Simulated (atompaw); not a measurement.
PBE PAW (atompaw) dataset for Hg (Z = 80), scalar-relativistic all-electron reference.

Hg (Z = 80), PAW, made with atompaw 4.2.0.5 (PBE, scalar-relativistic). Core [Xe], reference 4f14 5d9 6s0 6p0 (charge +3). Waves: 6s (bound, empty): rc 2.10 bohr; 6s channel at -0.25 Ry: rc 1.75 bohr; 6p (bound, empty): rc 2.10 bohr; 6p channel at -0.8 Ry: rc 2.10 bohr; 5d (bound): rc 1.85 bohr; 5d channel at -2.65 Ry: rc 2.10 bohr; 4f (bound): rc 0.75 bohr; 4f channel at -8.5 Ry: rc 0.75 bohr. Local part: troulliermartins scheme with l = 4 at -0.5 Ry, radius 1.55 bohr. Core correction: smooth core density matched at 1.20 bohr. Augmentation charge: besselshape compensation charge, radius 1.70 bohr; PAW radius 2.10 bohr; waves and projectors: custom rrkj vanderbiltortho.

Problem. Does this generation succeed?

Solution. No. atompaw 4.2.0.5 stopped with "atompaw: The overlap operator has at least one negative eigenvalue!": the overlap operator built from these waves and projectors is not positive definite.

The atompaw run behind this lasted 16 s of wall time on one thread (processor not recorded).
